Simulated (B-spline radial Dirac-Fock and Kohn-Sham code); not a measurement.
## Magnetic form factor of the 5d shell of Cm²¹⁺

System: the Cm²¹⁺ ion in the configuration [Xe] 4f14 5d7.

Input file task.json (cfg lists n, l and occupation; rrms is the nuclear radius in fm):

```json
{"items": [{
  "Z": 96,
  "q": 21,
  "cfg": [[1, 0, 2], [2, 0, 2], [2, 1, 6], [3, 0, 2], [3, 1, 6], [3, 2, 10], [4, 0, 2], [4, 1, 6], [4, 2, 10], [4, 3, 14], [5, 0, 2], [5, 1, 6], [5, 2, 7]],
  "A": 247,
  "rrms": 5.8153,
  "do": ["scatter"],
  "s": [0.0, 0.07, 0.08, 0.1, 0.12, 0.15, 0.18, 0.21, 0.26, 0.31, 0.37, 0.45, 0.54, 0.65, 0.79, 0.95, 1.15, 1.38, 1.67, 2.01, 2.43, 2.93, 3.54],
  "pz": [0, 0.1, 0.2, 0.3, 0.4, 0.5, 0.6, 0.8, 1.0, 1.2, 1.4, 1.6, 1.8, 2.0, 2.5, 3.0, 4.0, 5.0, 7.0, 10.0, 15.0, 20.0, 30.0, 40.0, 60.0, 100.0],
  "hv_scatter": [2000, 8047.8, 10000, 20000, 100000, 200000, 500000, 1000000]
}]}
```

Launch: `python xray_run.py task.json out`

Level of theory: Dirac-Fock densities; an atomic code on a B-spline grid. ⟨j_K⟩ is the integral of the 5d radial density with the spherical Bessel function j_K(4πsr), s = sin θ/λ.

```
s (Å⁻¹)     ⟨j0⟩     ⟨j2⟩    ⟨j4⟩
      0   1.0000   0.0000  0.0000
   0.07   0.9784   0.0086  0.0000
   0.08   0.9719   0.0112  0.0000
    0.1   0.9563   0.0173  0.0001
   0.12   0.9376   0.0247  0.0002
   0.15   0.9040   0.0377  0.0005
   0.18   0.8643   0.0529  0.0010
   0.21   0.8192   0.0697  0.0019
   0.26   0.7345   0.1004  0.0042
   0.31   0.6416   0.1322  0.0079
   0.37   0.5252   0.1689  0.0147
   0.45   0.3732   0.2095  0.0280
   0.54   0.2222   0.2375  0.0480
   0.65   0.0835   0.2415  0.0766
   0.79  -0.0123   0.2045  0.1107
   0.95  -0.0337   0.1317  0.1327
   1.15   0.0017   0.0459  0.1256
   1.38   0.0432  -0.0047  0.0844
```

Radial moments of the shell: ⟨r²⟩ = 0.6037, ⟨r⁴⟩ = 0.5121, ⟨r⁶⟩ = 0.5636 in powers of bohr.

Values without a named source are computed, but for edge energies of neutral atoms, which are taken from tables.
